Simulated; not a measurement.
Born–Oppenheimer molecular dynamics of F3H3OSi (8 atoms, charge 0, multiplicity 1). It starts at the highest image of a converged band. Of that band: Neighbouring images differ by up to 1.9 eV, so the band resolves the path poorly. A vibrational analysis at the climbing image gives one clearly imaginary mode, 1359i cm⁻¹: a first-order saddle point.

Theory: RKS B3LYP/def2-SVP.

```
ensemble                      : NVE (velocity Verlet)
time step                     : 0.5 fs
steps asked                   : 200
starting velocities drawn for : 300 K
seed                          : 2982
```

Frames 5 fs apart, positions in Å, forces in eV/Å.

Velocities at 5 fs (Å/ps):

```
Si -1.56 2.95 1.07
H -0.64 -6.21 13.49
F -2.89 -0.93 -4.50
F 1.15 -0.84 0.58
F 4.65 -2.73 1.50
O -2.58 1.81 -0.63
H 17.31 -7.90 5.24
H 12.96 -12.10 7.22
```

```xyz
8
Properties=species:S:1:pos:R:3:forces:R:3 time_fs=5 energy_less_start_eV=0.093 T=180
Si -0.278 0.049 -0.114 0.18 -1.06 0.18
H -0.054 0.766 1.518 -0.07 -0.41 -0.61
F 1.140 -0.709 0.062 -0.01 0.24 0.27
F -0.252 1.462 -0.841 -0.03 0.63 -0.07
F -0.810 -0.910 -1.325 -0.18 0.20 0.03
O -1.715 -0.344 0.904 0.05 -0.13 0.34
H -2.211 -1.183 0.965 0.08 0.01 -0.29
H -0.942 0.099 1.646 -0.02 0.51 0.14
8
Properties=species:S:1:pos:R:3:forces:R:3 time_fs=10 energy_less_start_eV=0.100 T=171
Si -0.285 0.058 -0.108 -0.38 -1.93 -0.06
H -0.058 0.695 1.524 0.23 0.04 -0.11
F 1.126 -0.712 0.042 0.22 0.36 0.54
F -0.247 1.462 -0.839 -0.03 0.81 0.07
F -0.788 -0.923 -1.318 -0.34 0.30 -0.05
O -1.727 -0.336 0.903 0.14 -0.29 0.23
H -2.123 -1.227 0.950 -0.05 0.08 -0.40
H -0.876 0.110 1.681 0.20 0.63 -0.21
8
Properties=species:S:1:pos:R:3:forces:R:3 time_fs=15 energy_less_start_eV=-0.064 T=383
Si -0.297 0.051 -0.103 -1.61 -2.05 -0.80
H -0.001 0.641 1.507 0.67 0.82 0.55
F 1.115 -0.710 0.028 0.48 0.50 0.87
F -0.241 1.472 -0.835 0.02 0.25 0.62
F -0.770 -0.931 -1.311 -0.48 0.17 -0.38
O -1.737 -0.332 0.905 0.56 -0.18 -0.78
H -2.048 -1.252 0.844 -0.22 0.14 -0.26
H -0.756 0.261 1.683 0.58 0.36 0.18
8
Properties=species:S:1:pos:R:3:forces:R:3 time_fs=20 energy_less_start_eV=-0.661 T=1152
Si -0.322 0.027 -0.105 -2.10 -1.13 -0.87
H 0.205 0.759 1.598 0.53 0.57 0.22
F 1.109 -0.702 0.026 0.39 0.74 1.15
F -0.236 1.485 -0.823 0.03 -0.66 1.19
F -0.759 -0.938 -1.310 -0.68 -0.28 -1.04
O -1.736 -0.330 0.896 1.75 0.19 -1.07
H -2.021 -1.236 0.676 -0.21 0.32 -0.08
H -0.517 0.502 1.727 0.29 0.25 0.50
8
Properties=species:S:1:pos:R:3:forces:R:3 time_fs=25 energy_less_start_eV=-1.210 T=1860
Si -0.363 -0.007 -0.113 -0.28 0.36 -0.77
H 0.524 1.008 1.746 0.04 0.06 -0.05
F 1.108 -0.684 0.038 -0.24 0.92 1.15
F -0.230 1.490 -0.796 -0.14 -1.33 1.37
F -0.756 -0.948 -1.321 -0.90 -0.79 -1.68
O -1.711 -0.325 0.873 1.73 0.46 -0.49
H -2.048 -1.156 0.491 -0.26 0.19 0.20
H -0.199 0.803 1.876 0.04 0.13 0.26
8
Properties=species:S:1:pos:R:3:forces:R:3 time_fs=30 energy_less_start_eV=-1.467 T=2191
Si -0.405 -0.037 -0.129 2.55 0.99 -1.83
H 0.860 1.279 1.887 -0.16 -0.07 0.00
F 1.103 -0.655 0.064 -0.96 0.95 1.01
F -0.226 1.478 -0.752 -0.30 -1.37 1.19
F -0.764 -0.968 -1.353 -0.84 -0.77 -1.64
O -1.663 -0.315 0.842 -0.18 -0.02 0.64
H -2.132 -1.024 0.357 -0.20 0.21 0.53
H 0.137 1.139 2.091 0.10 0.09 0.10
8
Properties=species:S:1:pos:R:3:forces:R:3 time_fs=35 energy_less_start_eV=-1.682 T=2469
Si -0.427 -0.061 -0.161 3.79 0.20 -2.80
H 1.174 1.538 2.023 -0.02 -0.04 -0.02
F 1.087 -0.614 0.104 -1.03 0.64 0.79
F -0.226 1.450 -0.694 -0.28 -0.48 0.54
F -0.783 -0.997 -1.406 -0.49 -0.17 -0.90
O -1.617 -0.304 0.822 -1.88 -0.25 1.84
H -2.265 -0.849 0.340 -0.09 0.06 0.50
H 0.482 1.493 2.335 -0.01 0.04 0.06
8
Properties=species:S:1:pos:R:3:forces:R:3 time_fs=40 energy_less_start_eV=-1.934 T=2793
Si -0.419 -0.083 -0.215 1.12 -1.51 -1.54
H 1.470 1.787 2.162 -0.10 -0.02 0.04
F 1.060 -0.566 0.153 -0.12 -0.05 0.61
F -0.229 1.417 -0.630 -0.08 1.21 -0.41
F -0.808 -1.028 -1.470 0.01 0.46 -0.12
O -1.596 -0.297 0.826 -1.14 -0.11 1.20
H -2.412 -0.656 0.441 0.22 0.03 0.27
H 0.838 1.857 2.585 0.08 0.00 -0.05
8
Properties=species:S:1:pos:R:3:forces:R:3 time_fs=45 energy_less_start_eV=-1.899 T=2749
Si -0.403 -0.118 -0.282 -2.32 -1.83 0.56
H 1.744 2.032 2.309 -0.13 0.03 0.10
F 1.030 -0.518 0.210 0.96 -0.80 0.52
F -0.233 1.398 -0.570 0.00 1.98 -1.04
F -0.833 -1.054 -1.535 0.45 0.73 0.24
O -1.591 -0.291 0.848 0.57 -0.04 -0.21
H -2.513 -0.457 0.604 0.34 -0.03 -0.07
H 1.214 2.222 2.828 0.12 -0.04 -0.11
8
Properties=species:S:1:pos:R:3:forces:R:3 time_fs=50 energy_less_start_eV=-1.684 T=2472
Si -0.404 -0.166 -0.344 -2.79 0.24 2.39
H 1.998 2.280 2.471 -0.02 0.00 0.00
F 1.012 -0.480 0.273 0.70 -1.12 0.04
F -0.238 1.402 -0.523 -0.16 0.69 -1.27
F -0.852 -1.071 -1.598 0.62 0.59 0.20
O -1.579 -0.287 0.868 1.37 -0.34 -1.05
H -2.537 -0.265 0.752 0.26 -0.06 -0.30
H 1.608 2.581 3.052 0.01 0.00 -0.01
8
Properties=species:S:1:pos:R:3:forces:R:3 time_fs=55 energy_less_start_eV=-1.422 T=2134
Si -0.427 -0.212 -0.386 -0.92 2.42 3.67
H 2.238 2.534 2.648 -0.05 0.06 0.10
F 1.001 -0.456 0.336 -0.49 -1.17 -0.89
F -0.244 1.415 -0.492 -0.38 -0.90 -1.47
F -0.864 -1.081 -1.659 0.62 0.44 0.20
O -1.548 -0.288 0.872 0.90 -0.71 -1.18
H -2.492 -0.086 0.832 0.28 -0.07 -0.32
H 2.014 2.933 3.261 0.05 -0.07 -0.11
8
Properties=species:S:1:pos:R:3:forces:R:3 time_fs=60 energy_less_start_eV=-1.228 T=1884
Si -0.457 -0.239 -0.398 1.30 3.02 2.92
H 2.467 2.801 2.845 -0.02 0.10 0.14
F 0.985 -0.446 0.389 -1.18 -1.20 -1.58
F -0.256 1.417 -0.480 -0.54 -1.51 -1.60
F -0.867 -1.084 -1.716 0.71 0.72 0.85
O -1.504 -0.299 0.860 -0.35 -0.97 -0.43
H -2.391 0.078 0.838 0.06 -0.06 -0.16
H 2.430 3.272 3.448 0.01 -0.11 -0.14
```

Of the whole run (100 fs, mean temperature of the second half 2240 K): The conserved energy stayed within 0.065 meV per atom of its start (net change 0.042 meV per atom), so the integration is sound. The kinetic energy rose, since the run started high on the potential surface and went downhill. It ends in pieces (F3HOSi + H2), so much of that is their flight and rotation, not heat. A run of 0.1 ps of so small a system gives no equilibrium averages. The orbitals stay closed-shell, which can raise the energy where a bond breaks towards radicals; this wasn't checked here.

Time of the run: 4.9 min on 2 threads of Arm Neoverse V1, with other jobs on the host, peak memory 0.17 GiB.
